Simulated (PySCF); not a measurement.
In(Me)(OH)2(PH3) (CH8InO2P), SMILES P.[CH3][In]([OH])[OH] (of its parts, which are bonded in the computed structure), neutral, multiplicity 1. Atoms are numbered in the order given.

```xyz
13

In     0.1114     0.2645     0.4447
C      2.2090     0.7177     0.5710
H      2.7782    -0.2088     0.4098
H      2.4466     1.1184     1.5669
H      2.4879     1.4571    -0.1931
O     -0.6192    -1.6074     0.7681
H     -1.5441    -1.5421     1.0467
O     -1.4924     1.4913     0.5360
H     -1.2415     2.4246     0.5435
P     -0.3345    -1.0043    -2.0944
H      0.1924    -2.3183    -2.0186
H     -0.2132    -0.8451    -3.5102
H     -1.7070    -1.3587    -2.0791
```
Charge 0, spin multiplicity 1.

Coordinates come from a r2SCAN-D4/def2-SVP optimisation. The def2 effective core potentials stand for the cores of In; spin–orbit coupling is left out. One conformer was computed; it need not be the lowest.

Vertical ionisation energy (IE) and electron affinity (EA) in eV. Rows of orbital energies are one-electron estimates. Where ΔSCF, EOM or ADC give a negative EA the extra electron is unbound and the value depends on the basis.

```csv
level,IE,EA
"−ε(HOMO), −ε(LUMO), HF/def2-TZVP (PySCF)",___,___
"−ε(HOMO), −ε(LUMO), PBE/def2-TZVP (PySCF)",5.97,1.45
```

Q: Some entries are withheld; supply them. (Estimate from the structure and the level; the computed values follow.)

A: 
- −ε(HOMO), −ε(LUMO), HF/def2-TZVP (PySCF), IE: 10.56
- −ε(HOMO), −ε(LUMO), HF/def2-TZVP (PySCF), EA: -2.03
